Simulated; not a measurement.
Reaction (redistribution): `N[SiH](Cl)O[SiH3]` + `CC[BH][GeH3]` → `N[SiH](Cl)[GeH3]` + `CCBO[SiH3]`

Computed with an electronic-structure code on PBE0-D4/def2-TZVP structures; ΔE is electronic, products minus reactants. CCSD(T)/CBS is the MP2 limit (def2-TZVPP, def2-QZVPP) plus CCSD(T) − MP2 in def2-TZVPP, frozen cores. Functionals use def2-TZVPP. B3LYP here is the variant with VWN-RPA as its local correlation; programs differ in this. For Ge outer-core shells are correlated without core-valence functions, which leaves a few kJ/mol of doubt a bond. Scalar relativity is left out up to krypton. Each species was taken in one conformer, which may not be the lowest.

`N[SiH](Cl)O[SiH3]`:

Cartesian coordinates in Å:
```
N -1.150 0.784 1.770
Si 0.274 0.550 0.888
Cl 0.836 2.166 -0.282
O 0.050 -0.692 -0.128
Si 0.378 -1.202 -1.655
H -2.045 0.814 1.307
H -1.142 1.356 2.598
H 1.390 0.328 1.825
H 0.014 -2.637 -1.727
H -0.428 -0.432 -2.635
H 1.822 -1.035 -1.960
```

`CC[BH][GeH3]`:

Z-matrix (Å, degrees):
```
C
C 1 1.522
H 1 1.093 2 111.3
H 1 1.093 2 112.0 3 120.4
H 1 1.093 2 111.1 3 -119.4
B 2 1.551 1 119.7 3 55.5
H 2 1.107 1 110.4 3 -62.8
H 2 1.099 1 111.4 3 -175.7
Ge 6 2.070 2 123.2 1 -9.2
H 6 1.199 2 117.9 1 172.9
H 9 1.544 6 111.0 2 -55.1
H 9 1.539 6 114.2 2 -176.6
H 9 1.544 6 110.5 2 62.3
```

`N[SiH](Cl)[GeH3]`:

```xyz
10

N    -0.350   -0.260   -1.745
Si   -0.353   -0.780   -0.122
Cl   -2.247   -1.006    0.711
Ge    0.790    0.821    1.208
H    -0.610   -0.897   -2.482
H    -0.597    0.688   -1.980
H     0.246   -2.135   -0.093
H     0.622    0.506    2.702
H     2.290    0.846    0.868
H     0.208    2.219    0.934
```

`CCBO[SiH3]`:

Cartesian coordinates in Å:
```
C 1.648 1.452 -1.137
C 0.842 1.080 0.103
B -0.246 -0.022 -0.110
O -0.654 -0.785 0.935
Si -1.796 -1.973 1.062
H 2.327 2.286 -0.948
H 0.992 1.738 -1.964
H 2.253 0.610 -1.484
H 0.287 1.965 0.455
H 1.495 0.810 0.940
H -0.768 -0.197 -1.187
H -2.443 -2.214 -0.254
H -2.809 -1.541 2.055
H -1.128 -3.209 1.535
```

Problem. Is it downhill or uphill in electronic energy at CCSD(T)/CBS, and by how much? (Estimate.)

Solution. Computed: Downhill: ΔE = -6.9 kcal/mol.

Problem. What do these levels give: PBE0-D4, B3LYP-D4, ωB97X-V, ωB97M-V, PBE, r2SCAN, HF/def2-TZVPP, SCS-MP2/def2-TZVPP, CCSD/def2-TZVPP, HF/def2-QZVPP, MP2/CBS(def2), CCSD/CBS(def2)? (Best estimate.)

Solution. The calculation gave: PBE0-D4 -9.4, B3LYP-D4 -8.5, ωB97X-V -8.0, ωB97M-V -7.9, PBE -11.6, r2SCAN -8.3, HF/def2-TZVPP -6.3, SCS-MP2/def2-TZVPP -6.9, CCSD/def2-TZVPP -6.9, HF/def2-QZVPP -6.1, MP2/CBS(def2) -6.6, CCSD/CBS(def2) -6.4 kcal/mol.

Largest T1 diagnostic among the species: 0.011.

In def2-TZVPP, CCSD(T) changes the Hartree–Fock value by −1.1 kcal/mol (the triples alone add −0.4 kcal/mol) and MP2 changes it by −0.8 kcal/mol. From PBE to PBE0 (25 % exact exchange), in def2-TZVPP and without D4, ΔE moves by +1.5 kcal/mol. The D4 term adds +1.3 kcal/mol with B3LYP and +0.7 kcal/mol with PBE0; it sums over pairs of atoms, weighted by their polarisabilities, and B3LYP, whose exchange is more repulsive, gets the larger term.

Wall-clock times of runs on species here (10 to 14 atoms): PBE0-D4/def2-TZVPP single point (4 runs), 2.1 to 3.7 s each on 2 to 4 threads, plus one NVIDIA H100 GPU for one of the runs; B97M-V/def2-TZVPP single point (2 runs), 2.7 to 11 s each on 2 to 4 threads, plus one NVIDIA H100 GPU for one of the runs; wB97X-V/def2-TZVPP single point (4 runs), 2.6 to 10 s each on 2 to 4 threads, plus one NVIDIA H100 GPU for one of the runs; MP2/def2-QZVPP single point (4 runs), 4.8 to 43 s each on 2 to 4 threads, plus one NVIDIA H100 GPU for one of the runs; PBE0-D4/def2-TZVP relaxation (4 runs), 17 to 74 s each on 2 to 4 threads, plus one NVIDIA H100 GPU for one of the runs; CCSD(T)/def2-TZVPP single point (4 runs), 6.5 s to 5.4 min each on 2 to 4 threads, plus one NVIDIA H100 GPU for one of the runs. They ran on various AMD EPYC and Arm Neoverse processors (where recorded). Some hosts and some GPUs were shared with other jobs. The program was a development build.
